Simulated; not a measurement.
The numbers below are computed, except where a source is named.
Species: Ru2+. Configuration: [Kr] 4d6. Level of theory: Dirac Kohn-Sham, LDA (Slater exchange, Perdew-Wang correlation), spin-unpolarised, spherical densities, finite nucleus; open shells fill j = l - 1/2 first; Fermi nuclear charge, rms radius 4.4809 fm (a radial shooting solver on a logarithmic mesh with Libxc functionals).

Unscreened Slater integrals over Kohn-Sham orbitals (hartree). Large and small components are both included.

F0(4d5/2,4d5/2): 0.59099
F2(4d5/2,4d5/2): 0.29310
F4(4d5/2,4d5/2): 0.19062
F0(4d5/2,4d3/2): 0.59408
F2(4d5/2,4d3/2): 0.29462
G2(4d5/2,4d3/2): 0.29450
G4(4d5/2,4d3/2): 0.19156
F0(4d5/2,4p3/2): 0.67232
F2(4d5/2,4p3/2): 0.32611
G1(4d5/2,4p3/2): 0.40700
G3(4d5/2,4p3/2): 0.24747
F0(4d5/2,4p1/2): 0.67864
G3(4d5/2,4p1/2): 0.24453
F0(4d3/2,4d3/2): 0.59722
F2(4d3/2,4d3/2): 0.29620
F0(4d3/2,4p3/2): 0.67687
F2(4d3/2,4p3/2): 0.32953
G1(4d3/2,4p3/2): 0.41245
G3(4d3/2,4p3/2): 0.25086
F0(4d3/2,4p1/2): 0.68335
G1(4d3/2,4p1/2): 0.40841
F0(4p3/2,4p3/2): 0.79673
F2(4p3/2,4p3/2): 0.41698
F0(4p3/2,4p1/2): 0.80749
G2(4p3/2,4p1/2): 0.42164
F0(4p1/2,4p1/2): 0.81882

Cost: the calculation behind this took 0.14 s (wall time) on one thread (processor not recorded).
